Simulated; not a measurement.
The numbers below are computed, except where a source is named.
Co4+, 23 electrons, occupied as [Ar] 3d5 (the NIST ground configuration).

Level of theory: Dirac Kohn-Sham, PBE, spin-unpolarised, spherical densities, finite nucleus; open shells fill j = l - 1/2 first; Fermi nuclear charge, rms radius 3.7875 fm (a radial shooting solver on a logarithmic mesh with Libxc functionals).

Energy parts (eV):
total: -37793.647
kinetic: 38366.959
electron-nucleus: -89218.139
Hartree: 14624.731
exchange-correlation: -1567.198

Orbitals (lengths in bohr, moments of r in powers of bohr; <r^-3> diverges for s and p1/2):
orbital  occ.  eigenvalue (eV)  <r^-3>     <r^2>  small-component weight
1s1/2       2        -7653.638       -  0.004247                9.45e-03
2s1/2       2        -961.9707       -   0.07696                1.75e-03
2p1/2       2        -842.7775       -   0.06107                1.74e-03
2p3/2       4        -827.9610   534.9   0.06266                1.71e-03
3s1/2       2        -162.5557       -    0.6648                3.98e-04
3p1/2       2        -126.6019       -    0.7237                3.59e-04
3p3/2       4        -124.6459   71.13    0.7392                3.53e-04
3d3/2       4         -66.0477   7.472    0.9533                2.62e-04
3d5/2       1         -65.8029   7.340    0.9598                2.60e-04

The highest occupied level is 3d5/2 at -65.803 eV. The density falls to 0.001 e/bohr^3 at r = 2.49 bohr. The electron density at the nucleus is 1.723e+04 e/bohr^3. Summed over all electrons, <r^2> = 11.04 bohr^2, which gives a Langevin (diamagnetic) susceptibility term of -8.75 x 10^-6 cm^3/mol. For comparison, the ionisation energy in NIST's Atomic Spectra Database is 79.5 eV (semi-empirical). In exact Kohn-Sham theory the highest level is minus the ionisation energy, but local and semilocal functionals leave it too shallow, through self-interaction and a potential that decays too fast; potentials with the right tail come closer.

Beside tabulated values, note that spin-unpolarised runs miss the spin-polarisation part of the exchange energy of open shells.

Run time: the run behind this needed 0.11 s on one thread (processor not recorded).
